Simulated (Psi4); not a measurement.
HBN (SMILES [B]=N), doublet, geometry from GFN2-xTB.

Here is a job for Psi4.
```
memory 2 GB

molecule {
0 2
B    -0.00000000   -0.00000000   -0.84064362
N     0.00000000    0.00000000    0.40129173
H     0.00000000    0.00000000    1.39417598
}

set {
  basis pcseg-2
  reference uhf
}

energy('scf')
print_variables()
```

### Question
What does this run give for the nuclear repulsion energy, number of basis functions, <S^2>, dipole moment?

### Answer

* **nuclear repulsion energy**: 19.8279 Eh
* **number of basis functions**: 74
* **<S^2>**: 0.839
* **dipole moment**: 0.03 D

These values belong to the state on which the SCF converged, which isn't shown to be the lowest.
